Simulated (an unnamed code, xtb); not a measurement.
Pulling on the C2–H3 bond in CH5GeN (SMILES [CH3][Ge][NH2]) (multiplicity 1 held, fragments rigid). Energies count from the point at 1.091 Å.
Geometry at that point (charge 0, multiplicity 1):
```
atom    x (Å)    y (Å)    z (Å)
----  -------  -------  -------
Ge    -0.2170  -0.0101   0.4452
C      0.7303   1.3957  -0.6510
H      0.3907   2.3968  -0.3807
H      0.5942   1.2501  -1.7247
H      1.8012   1.3407  -0.4297
N     -0.0364  -1.3548  -0.7861
H      0.4026  -1.2654  -1.6915
H     -0.3701  -2.2905  -0.6131
```

Restricted levels (R-, RO-) in cc, def2 and unpolarised 6-31G sets keep to the state of the molecule at rest. Unrestricted levels (U-) break spin symmetry where that is lower. Active spaces are followed from a long bond inwards. Levels need not reach the same state.

Cores are frozen in the correlated methods. Filled d and f shells under p-block atoms count as core.

Codes used: unnamed code (Gaussian basis) for Hartree–Fock, density functionals and correlated methods; xtb for the GFN methods.  The GFN methods have no spin term and hold the electronic entropy of 300 K.

```csv
level,energy at R = 3.492 Å (kcal/mol)
GFN2-xTB,124.64
R-MP2/cc-pVDZ,___
U-SCS-MP2/cc-pVDZ,111.35
R-CCSD/cc-pVDZ,122.65
U-CCSD/cc-pVDZ,110.04
R-CCSD(T)/cc-pVDZ,96.85
"CASSCF(2,2)/cc-pVDZ",___
"SC-NEVPT2 on CASSCF(2,2)/cc-pVDZ",109.25
"FIC-MRCISD+Q on CASSCF(2,2)/cc-pVDZ",109.69
```

At this stretch restricted coupled cluster has broken down: R-CCSD ends too high and R-CCSD(T) too low beside the NEVPT2 and MRCISD+Q values, a failure of these methods on a closed-shell reference and not the bond's true energy.

Task: Some entries are withheld; supply them.

Result: 
- R-MP2/cc-pVDZ, energy at R = 3.492 Å (kcal/mol): 147.79
- CASSCF(2,2)/cc-pVDZ, energy at R = 3.492 Å (kcal/mol): 99.48

Doubts at one or more of the structures used: a restricted determinant that unrestricted orbitals would lower (R-MP2/cc-pVDZ, R-CCSD/cc-pVDZ, R-CCSD(T)/cc-pVDZ); a spin-contaminated determinant (U-SCS-MP2/cc-pVDZ, U-CCSD/cc-pVDZ); other coupled-cluster roots lie near (R-CCSD/cc-pVDZ, R-CCSD(T)/cc-pVDZ); T1 above 0.05 (R-CCSD/cc-pVDZ, R-CCSD(T)/cc-pVDZ).

The unnamed code is a first-principles code.
